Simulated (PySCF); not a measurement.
**¹⁹F shieldings along a series**

GIAO PBE0/pcSseg-1 on GFN2-xTB geometries (PySCF, gas phase, non-relativistic):

```csv
SMILES,IAO charge (e) of F,σ(F) (ppm)
C#C[Si@@H](C)C[C@H]1CC[Si@@H]1F,-0.529,349.4
C[SiH2]C[C@@H]1CC[Si@H]1F,-0.529,349.4
F[Si@@H]1CC[C@@H]1C[SiH3],-0.531,371.8
C[SiH2]C[C@@H]1CC[SiH2][Si@H]1F,-0.541,404.4
C[SiH2]C[C@@H]1C=C[Si@H]1F,-0.527,348.5
```

Question: Fit σ(F) as a line in the IAO charge of F. How well does it hold?

Answer: σ = -1891.2 − 4245.1 x, with x in e; correlation -0.97, rms deviation 5.2 ppm, largest 8.8 ppm at `F[Si@@H]1CC[C@@H]1C[SiH3]`. A charge says how many electrons sit at the atom, not how easily they circulate, so such a line holds only within like compounds.

Question: A further member, `C[SiH2][SiH2][C@@H]1CC[Si@H]1F`, has x = -0.527. What does the line predict, and what does the calculation give?

Answer: The line gives 346.0 ppm; the calculation 341.4 ppm, a difference of -4.6 ppm, within the usual scatter of the fit.

Time and hardware: 6 timed runs behind this (PBE0/pcSseg-1 NMR shielding; inputs of 18 to 24 atoms) took 38 s to 2.4 min of wall time each (median 85 s), on one thread of Arm Neoverse N1 or Arm Neoverse V1. The hosts were shared with other jobs.
